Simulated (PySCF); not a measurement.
**Inner-shell spinors of the heavy atoms in SMILES [F][GaH2], FGaH$_{2}$**

Bonds (- single, = double, # triple, : aromatic): F1-Ga2 1.759 Å. Ga2 carries H3, H4.

Method: core levels at PBE0/pcJ-1 (dyall-v2z on Ga), gas phase, Gaussian nuclear model, PBE0-D3(BJ)/def2-SVP geometry; PySCF 2.14.0.

Spinor energies are not binding energies: they lack relaxation and carry the functional's self-interaction error, while the splittings of deep shells compare well with spectra.

Question: List the spinor energies −ε of Ga2 between 25 eV and 9 keV with their spin–orbit splittings (two-component X2C with spin–orbit coupling (screened-nuclear two-electron part)).

Answer: 
```tsv
shell	−ε (eV)	splitting (eV)
2s	1281.8	
2p1/2	1133.3	27.55
2p3/2	1105.8	
3s	156.62	
3p1/2	108.23	3.69
3p3/2	104.54
```

Question: What binding energies does ΔSCF with one localised hole give?

Answer: 
| atom | line | binding energy (eV) | −ε less binding energy (eV) | partner line (eV) |
| --- | --- | --- | --- | --- |
| Ga2 | 2p3/2 | 1122.14 | -16.36 | 2p1/2 1149.69 |

−ε falls short of the binding energy where the functional's self-interaction lifts the orbital by more than relaxation lowers the ion. The partner line adds the orbital splitting. Absolute values are off by a few eV, shifts between compounds are better.

Timing: the PySCF run behind this (4 atoms in its input) took 8.4 s of wall time on one thread of Arm Neoverse V2, with a peak memory of 0.58 GiB. The host was shared with other jobs.
